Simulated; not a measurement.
Species: Ac I. Configuration: [Rn] 7s1 7p2 (not the ground configuration).

Calculated with a radial shooting solver on a logarithmic mesh with Libxc functionals: scalar-relativistic Kohn-Sham, r2SCAN, spin-unpolarised, spherical densities, finite nucleus; meta-GGA in the generalised Kohn-Sham scheme; Fermi nuclear charge, rms radius 5.6697 fm.

Energy parts (eV):
| part | energy |
|---|---|
| total | -699179.40 |
| kinetic | 810810.02 |
| electron-nucleus | -1759698.16 |
| Hartree | 261819.11 |
| exchange-correlation | -12110.36 |

Orbitals (lengths in bohr, moments of r in powers of bohr; r(max) is where P^2 peaks; r(90%) holds 90 % of the orbital's charge):
orbital  occ.  eigenvalue (eV)      <r^2>  r(90%)    r(max)
1s          2        -107117.6  0.0002873  0.0265  0.008616
2s          2        -19813.68   0.004310  0.0939   0.05078
2p          6        -16644.95   0.003792  0.0909   0.04302
3s          2        -4958.044    0.02757   0.228    0.1434
3p          6        -4067.186    0.02924   0.237    0.1454
3d         10        -3250.857    0.02433   0.223    0.1188
4s          2        -1243.224     0.1286   0.483    0.3203
4p          6        -950.7162     0.1488   0.523    0.3406
4d         10        -640.6473     0.1638   0.558    0.3444
4f         14        -307.6347     0.1689   0.590    0.3027
5s          2        -270.6698     0.5729    1.01    0.6750
5p          6        -182.5459     0.7279    1.15    0.7484
5d         10         -85.5541      1.051    1.41    0.8558
6s          2         -45.3063      2.867    2.28     1.468
6p          6         -24.2379      4.250    2.79     1.742
7s          1          -5.6071      20.42    6.18     3.730
7p          2          -2.4517      34.71    8.03     4.872

The highest occupied level is 7p at -2.452 eV. Summed over all electrons, <r^2> = 142.7 bohr^2, which gives a Langevin (diamagnetic) susceptibility term of -113 x 10^-6 cm^3/mol.

Cost: the run behind this took 0.18 s of wall time on one thread (processor not recorded).
